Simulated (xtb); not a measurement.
xtb input (GFN2-xTB):

```bash
xtb mol.xyz --gfn 2 --sp --chrg -1 --uhf 1
```
mol.xyz:
```
2

Si    -0.00000000    -0.00000000    -1.16885582
S      0.00000000     0.00000000     1.02274885
```

Output:

```
           -------------------------------------------------
          |                Calculation Setup                |
           -------------------------------------------------

           -------------------------------------------------
          |                 G F N 2 - x T B                 |
           -------------------------------------------------

        Reference                      10.1021/acs.jctc.8b01176
      * Hamiltonian:
        H0-scaling (s, p, d)           1.850000    2.230000    2.230000
        zeta-weighting                 0.500000
      * Dispersion:
        s8                             2.700000
        a1                             0.520000
        a2                             5.000000
        s9                             5.000000
      * Repulsion:
        kExp                           1.500000    1.000000
        rExp                           1.000000
      * Coulomb:
        alpha                          2.000000
        third order                    shell-resolved
        anisotropic                    true
        a3                             3.000000
        a5                             4.000000
        cn-shift                       1.200000
        cn-exp                         4.000000
        max-rad                        5.000000

          ...................................................
          :                      SETUP                      :
          :.................................................:
          :  # basis functions                  20          :
          :  # atomic orbitals                  18          :
          :  # shells                            6          :
          :  # electrons                        11          :
          :  max. iterations                   250          :
          :  Hamiltonian                  GFN2-xTB          :
          :  restarted?                      false          :
          :  GBSA solvation                  false          :
          :  PC potential                    false          :
          :  electronic temp.          300.0000000     K    :
          :  accuracy                    1.0000000          :
          :  -> integral cutoff          0.2500000E+02      :
          :  -> integral neglect         0.1000000E-07      :
          :  -> SCF convergence          0.1000000E-05 Eh   :
          :  -> wf. convergence          0.1000000E-03 e    :
          :  Broyden damping             0.4000000          :
          :  net charge                         -1          :
          :  unpaired electrons                  1          :
          ...................................................

 iter      E             dE          RMSdq      gap      omega  full diag
   1     -5.0826463 -0.508265E+01  0.937E+00    0.00       0.0  T
   2     -5.0955992 -0.129529E-01  0.576E+00    0.00       1.0  T
   3     -5.0959196 -0.320423E-03  0.345E+00    0.00       1.0  T
   4     -5.0937782  0.214141E-02  0.226E+00    0.00       1.0  T
   5     -5.0978433 -0.406507E-02  0.441E-01    0.00       1.0  T
   6     -5.0978918 -0.484614E-04  0.126E-01    0.00       1.0  T
   7     -5.0978678  0.239850E-04  0.178E-01    0.00       1.0  T
   8     -5.0978913 -0.235365E-04  0.336E-02    0.00       2.1  T
   9     -5.0978924 -0.111116E-05  0.580E-03    0.00      12.2  T
  10     -5.0978925 -0.354971E-07  0.111E-03    0.00      63.4  T
  11     -5.0978925 -0.667122E-09  0.634E-04    0.00     111.6  T
  12     -5.0978925 -0.316609E-10  0.209E-04    0.00     337.7  T

   *** convergence criteria satisfied after 12 iterations ***

         #    Occupation            Energy/Eh            Energy/eV
      -------------------------------------------------------------
         1        2.0000           -0.4193228             -11.4104
         2        2.0000           -0.2846776              -7.7465
         3        2.0000           -0.0923413              -2.5127
         4        2.0000           -0.0922485              -2.5102
         5        2.0000           -0.0922485              -2.5102
         6        0.5000           -0.0092663              -0.2521 (HOMO)
         7        0.5000           -0.0092663              -0.2521 (LUMO)
         8                          0.0798397               2.1725
         9                          0.1969636               5.3597
        10                          0.1969636               5.3597
        11                          0.2270243               6.1776
       ...                                ...                  ...
        18                          0.7526045              20.4794
      -------------------------------------------------------------
                  HL-Gap            0.0000000 Eh            0.0000 eV
             Fermi-level           -0.0300119 Eh           -0.8167 eV

 SCC (total)                   0 d,  0 h,  0 min,  0.002 sec
 SCC setup                      ...        0 min,  0.000 sec (  3.246%)
 Dispersion                     ...        0 min,  0.000 sec (  1.167%)
 classical contributions        ...        0 min,  0.000 sec (  0.479%)
 integral evaluation            ...        0 min,  0.000 sec ( 18.050%)
 iterations                     ...        0 min,  0.001 sec ( 55.900%)
 molecular gradient             ...        0 min,  0.000 sec ( 16.984%)
 printout                       ...        0 min,  0.000 sec (  3.814%)

         :::::::::::::::::::::::::::::::::::::::::::::::::::::
         ::                     SUMMARY                     ::
         :::::::::::::::::::::::::::::::::::::::::::::::::::::
         :: total energy              -5.092067995275 Eh    ::
         :: gradient norm              0.036138623594 Eh/a0 ::
         :: HOMO-LUMO gap              0.000000000008 eV    ::
         ::.................................................::
         :: SCC energy                -5.097892453082 Eh    ::
         :: -> isotropic ES            0.170607474995 Eh    ::
         :: -> anisotropic ES         -0.006952581000 Eh    ::
         :: -> anisotropic XC         -0.000571729489 Eh    ::
         :: -> dispersion             -0.001168596152 Eh    ::
         :: repulsion energy           0.005824457807 Eh    ::
         :: add. restraining           0.000000000000 Eh    ::
         :: total charge              -1.000000000000 e     ::
         :::::::::::::::::::::::::::::::::::::::::::::::::::::

           -------------------------------------------------
          |                Property Printout                |
           -------------------------------------------------

    * Orbital Energies and Occupations

         #    Occupation            Energy/Eh            Energy/eV
      -------------------------------------------------------------
         1        2.0000           -0.4193228             -11.4104
         2        2.0000           -0.2846776              -7.7465
         3        2.0000           -0.0923413              -2.5127
         4        2.0000           -0.0922485              -2.5102
         5        2.0000           -0.0922485              -2.5102
         6        0.5000           -0.0092663              -0.2521 (HOMO)
         7        0.5000           -0.0092663              -0.2521 (LUMO)
         8                          0.0798397               2.1725
         9                          0.1969636               5.3597
        10                          0.1969636               5.3597
        11                          0.2270243               6.1776
        12                          0.2270243               6.1776
        13                          0.2650297               7.2118
        14                          0.2650297               7.2118
        15                          0.2805822               7.6350
Note: The following floating-point exceptions are signalling: IEEE_DENORMAL
normal termination of xtb
        16                          0.3172900               8.6339
        17                          0.3172900               8.6339
        18                          0.7526045              20.4794
      -------------------------------------------------------------
                  HL-Gap            0.0000000 Eh            0.0000 eV
             Fermi-level           -0.0300119 Eh           -0.8167 eV

     #   Z          covCN         q      C6AA      α(0)
     1  14 Si       0.870     0.046   244.449    33.976
     2  16 S        0.870    -1.046   191.056    23.379

 Mol. C6AA /au·bohr⁶  :        855.431767
 Mol. C8AA /au·bohr⁸  :      51702.691140
 Mol. α(0) /au        :         57.355580

Wiberg/Mayer (AO) data.
largest (>0.10) Wiberg bond orders for each atom

 ---------------------------------------------------------------------------
     #   Z sym  total        # sym  WBO       # sym  WBO       # sym  WBO
 ---------------------------------------------------------------------------
     1  14 Si   1.487 --     2 S    1.487
     2  16 S    1.487 --     1 Si   1.487
 ---------------------------------------------------------------------------

Topologies differ in total number of bonds
Writing topology from bond orders to xtbtopo.mol

molecular dipole:
                 x           y           z       tot (Debye)
 q only:        0.000       0.000      -2.122
   full:       -0.000       0.000      -1.400       3.557
molecular quadrupole (traceless):
                xx          xy          yy          xz          yz          zz
 q only:        1.842       0.000       1.842       0.000       0.000      -3.683
  q+dip:        3.294       0.000       3.294      -0.000      -0.000      -6.589
   full:        3.656       0.000       3.656      -0.000      -0.000      -7.311

           -------------------------------------------------
          | TOTAL ENERGY               -5.092067995275 Eh   |
          | GRADIENT NORM               0.036138623594 Eh/α |
          | HOMO-LUMO GAP               0.000000000008 eV   |
           -------------------------------------------------

------------------------------------------------------------------------
------------------------------------------------------------------------
 total:
 SCF:
```
